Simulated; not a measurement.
Consider the substitution at a C–O bond: `C=CC(=O)OCCCC` + CH₃OH → `C=CC(=O)OC` + `CCCCO`.

Program: an electronic-structure code. Geometries: PBE0-D4/def2-TZVP. ΔE: electronic, gas phase. CBS: MP2 limit from def2 TZ/QZ plus the TZ coupled-cluster correction, frozen cores. This one scheme is used for every species. Each species was taken in one conformer, which may not be the lowest.

`C=CC(=O)OCCCC`:

```xyz
21

C     0.940   -1.492    3.599
C     0.513   -1.549    2.346
C    -0.256   -0.428    1.761
O    -0.559    0.585    2.337
O    -0.579   -0.696    0.488
C    -1.313    0.316   -0.211
C    -0.399    1.376   -0.791
C     0.688    0.842   -1.715
C     0.161    0.129   -2.949
H     1.504   -2.302    4.044
H     0.726   -0.619    4.207
H     0.704   -2.401    1.705
H    -1.848   -0.225   -0.992
H    -2.034    0.767    0.472
H    -1.035    2.084   -1.337
H     0.051    1.935    0.034
H     1.318    1.683   -2.022
H     1.340    0.167   -1.152
H    -0.514    0.774   -3.521
H    -0.387   -0.780   -2.690
H     0.978   -0.164   -3.612
```

CH₃OH:

Cartesian coordinates in Å:
```
C -0.038 0.082 -0.344
O 0.036 0.313 1.044
H -0.211 1.048 -0.821
H -0.866 -0.584 -0.614
H 0.893 -0.335 -0.749
H 0.186 -0.525 1.485
```

`C=CC(=O)OC`:

```xyz
12

C     1.261    2.025   -0.718
C     1.169    0.746   -0.381
C    -0.137    0.157   -0.017
O    -1.189    0.741    0.011
O    -0.002   -1.142    0.287
C    -1.207   -1.804    0.653
H     0.374    2.650   -0.728
H     2.209    2.474   -0.988
H     2.029    0.088   -0.358
H    -1.931   -1.763   -0.162
H    -0.928   -2.834    0.864
H    -1.647   -1.339    1.536
```

`CCCCO`:

Z-matrix (Å, degrees):
```
C
C 1 1.519
H 1 1.093 2 111.1
H 1 1.094 2 111.1 3 -119.6
H 1 1.092 2 111.6 3 120.2
C 2 1.520 1 112.9 3 59.6
H 2 1.096 1 109.6 3 -178.2
H 2 1.096 1 109.6 3 -62.3
C 6 1.515 2 112.9 1 179.5
H 6 1.096 2 110.1 1 -58.8
H 6 1.099 2 109.3 1 57.8
O 9 1.412 6 113.3 2 177.4
H 9 1.094 6 110.0 2 59.5
H 9 1.100 6 109.8 2 -57.9
H 12 0.961 9 108.2 6 58.9
```

```
        species  HF/def2-SVP energy (Eh)
`C=CC(=O)OCCCC`               -421.47364
          CH₃OH               -114.95431
   `C=CC(=O)OC`               -304.44972
        `CCCCO`               -231.98082
```

Problem. Work out ΔE.

Solution. ΔE = (-304.44972) + (-231.98082) − (-421.47364) − (-114.95431) = -0.00259 Eh = -0.07 eV. CCSD(T)/CBS gives -0.01 eV.

Largest T1 diagnostic among the species: 0.015.

Leaving LDA and LC-ωPBE aside and taking each functional with its dispersion term where it has one, the values, not all of them listed here, spread over 0.04 eV, from B2PLYP to BLYP-D4. LDA lies +0.04 eV from PBE without D4. The D4 term adds +0.07 eV with B3LYP and +0.05 eV with PBE0; it sums over pairs of atoms, weighted by their polarisabilities, and B3LYP, whose exchange is more repulsive, gets the larger term. In def2-TZVPP, CCSD(T) changes the Hartree–Fock value by +0.08 eV (the triples alone add +0.01 eV) and MP2 changes it by +0.09 eV.

B3LYP here is the variant with VWN-RPA as its local correlation; programs differ in this.

Wall times of runs on species here (6 to 21 atoms): BLYP-D4/def2-TZVPP single point (4 runs), 1.2 to 6.5 s each on 2 to 5 threads, plus one NVIDIA H100 GPU for one of the runs; PBE0-D4/def2-TZVPP single point (4 runs), 1.2 to 4.8 s each on 2 to 5 threads, plus one NVIDIA H100 GPU for one of the runs; LC-wPBE/def2-TZVPP single point (2 runs), 3 to 3.2 s each on 4 to 5 threads, plus one NVIDIA H100 GPU for one of the runs; PBE0-D4/def2-TZVP relaxation (4 runs), 6 to 37 s each on 2 to 5 threads, plus one NVIDIA H100 GPU for one of the runs; CCSD(T)/def2-TZVPP single point (4 runs), 6.5 s to 16 min each on 2 to 5 threads, plus one NVIDIA H100 GPU for one of the runs; PBE0-D4/def2-TZVP vibrational analysis (3 runs), 29 s to 3.7 min each on 2 to 4 threads. They ran on various AMD EPYC and Arm Neoverse processors (where recorded). Some hosts and some GPUs were shared, and the program was a development build.
